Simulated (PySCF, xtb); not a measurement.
NO2, SMILES [N+](=O)=O, charge +1.

Geometry: TPSSh-D3(BJ)/def2-TZVP.

Method: C-PCM-ωB97X/def2-SVP run with PySCF.

The values are the electrostatic part of the solvation free energy, E(continuum) − E(gas) at the gas-phase geometry, in a cavity of scaled van der Waals radii (PySCF's table); cavitation and dispersion terms are not included. In vacuum the orbital gap is 14.96 eV.

```tsv
solvent	ε	ΔG(elec) (kcal/mol)	gap (eV)
water	78.36	-78.3	15.00
ethanol	24.85	-76.1	15.00
acetonitrile	35.69	-77.1	15.00
```

For comparison, GFN2-xTB/ALPB(water) (xtb, at the GFN2-xTB geometry, all terms of that model) gives -80.9 kcal/mol.
